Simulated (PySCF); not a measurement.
HO3W, charge +1, singlet, at a GFN2-xTB geometry (such geometries of metal compounds can be far from the true shape) (the multiplicity is a formal guess) (core potentials on W); PySCF with SVWN5/def2-SVP.

This input is right and runs as meant.

The PySCF input:
```python
from pyscf import gto, scf, dft

mol = gto.Mole()
mol.atom = '''
    W     0.074112    0.070371    0.099213
    O     1.381186   -0.663937   -0.778060
    O    -0.752174   -1.076807    1.108416
    O    -1.098515    0.921012   -1.040707
    H    -1.728287    1.350414   -1.658919
'''
mol.basis = 'def2-svp'
mol.ecp = {'W': 'def2-svp'}
mol.charge = 1
mol.spin = 0
mol.verbose = 4
mol.build()

mf = dft.RKS(mol)
mf.xc = 'lda,vwn'
mf.kernel()
mf.analyze()
```

It converges to -291.27553 Eh.

Edit:
```diff
 mol.ecp = {'W': 'def2-svp'}
-mol.charge = 1
+mol.charge = 2
 mol.spin = 0
```

Problem. Predict the outcome of the edited job.

Solution. The charge was typed as 2. The program stops before any SCF cycle: `RuntimeError: Electron number 37 and spin 0 are not consistent`.

Edit:
```diff
 mol.atom = '''
-    W     0.074112    0.070371    0.099213
-    O     1.381186   -0.663937   -0.778060
-    O    -0.752174   -1.076807    1.108416
-    O    -1.098515    0.921012   -1.040707
-    H    -1.728287    1.350414   -1.658919
+W     0.07411234    0.07037078    0.09921266
+O     1.38118594   -0.66393660   -0.77806048
+0    -0.75217379   -1.07680724    1.10841566
+O    -1.09851550    0.92101233   -1.04070746
+H    -1.72828650    1.35041410   -1.65891867
 '''
```

Problem. Predict the outcome of the edited job.

Solution. The element symbol of atom 3 was typed as 0. The program stops before any SCF cycle: `pyscf.lib.exceptions.BasisNotFoundError: Basis set not found for X in def2-svp`.

Edit:
```diff
 mol.atom = '''
-    W     0.074112    0.070371    0.099213
-    O     1.381186   -0.663937   -0.778060
-    O    -0.752174   -1.076807    1.108416
-    O    -1.098515    0.921012   -1.040707
-    H    -1.728287    1.350414   -1.658919
+W     0.07411234    0.07037078    0.09921266
+O     1.38118594   -0.66393660   -0.77806048
+O    -0.75217379   -1.07680724
+O    -1.09851550    0.92101233   -1.04070746
+H    -1.72828650    1.35041410   -1.65891867
 '''
```

Problem. Predict the outcome of the edited job.

Solution. The z coordinate of atom 3 was lost. The program stops before any SCF cycle: `ValueError: Coordinates error in O    -0.75217379   -1.07680724`.

Edit:
```diff
 mf = dft.RKS(mol)
-mf.xc = 'lda,vwn'
+mf.xc = 'ldav,wn'
 mf.kernel()
```

Problem. Predict the outcome of the edited job.

Solution. The functional is misspelt as ldav,wn. The program stops before any SCF cycle: `KeyError: "LibXCFunctional: name 'LDAV' not found."`.
